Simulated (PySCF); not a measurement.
# Identify the compound

Molecular formula: C₈H₇P. Simulated spectra:

¹H NMR (400 MHz, computed): δ 8.13 (m, 2H), 7.89 (m, 1H), 7.81 (m, 2H), 7.72 (m, 1H), 2.12 (m, 1H).

¹³C{¹H} NMR (computed): δ 138.6 (CH, 2C), 135.8 (CH), 134.2 (CH, 2C), 132.6 (C), 132.5 (C), 114.2 (CH).

PySCF calculation with PBE0/pcSseg-1 with gauge-including orbitals and geometry: GFN2-xTB; isolated molecule, no relativistic terms, averaged over atoms made equivalent by symmetry, fast rotation or ring inversion, one conformer.

Chemical shifts δ = σref − σ; ¹H and ¹³C against TMS, all at this level.

Task: Which of these isomers gave the spectra?
A. c1ccc2[pH]ccc2c1
B. P#CCc1ccccc1
C. C1=C(c2ccccc2)P1
D. C#Cc1cpccc1C

Result: C. 

- 6 carbon signals for 8 carbons: some carbons are equivalent by symmetry or fast rotation.
- Carbon types of the structure: 2 × C, 6 × CH, leaving 1 H on heteroatoms.
- δC 138.6, 135.8, 134.2: aromatic CH; the aromatic region.
- δC 132.6: fully substituted alkene carbon; the olefinic region.
- δC 132.5: substituted aromatic carbon.
- δC 114.2: alkene CH; the olefinic region.
- δH 7.89: hydrogen on an alkene CH; olefinic region.

The others: C#Cc1cpccc1C would give 8 carbon signals, not 6; c1ccc2[pH]ccc2c1 would give 8 carbon signals, not 6; P#CCc1ccccc1 would give 4 signals for carbon-bound and other non-exchanging H, not 5.

Splittings by ³¹P in the carbon and heteronuclear signals aren't shown, as no couplings were computed. Shifts are as computed. Against solution values, carbons near 30 ppm lie about +3 ppm off and those near 130 ppm about +5 ppm. Of 1211 compounds with measured shifts, 218 miss one by over three times the rms of a fit or turn the order of signals round; such compounds aren't used in these exercises. Multiplicities follow the n + 1 count of equivalent neighbours, as no J values were calculated; m marks all less simple cases, F and P coupling included.

Run times: 4 timed runs behind this (PBE0/pcSseg-1 NMR shielding; inputs of 16 atoms) took 30 to 82 s of wall time each, on one thread of Arm Neoverse V2 or Intel Xeon Platinum 8488C (where recorded). Some hosts were shared, so the times are rough.
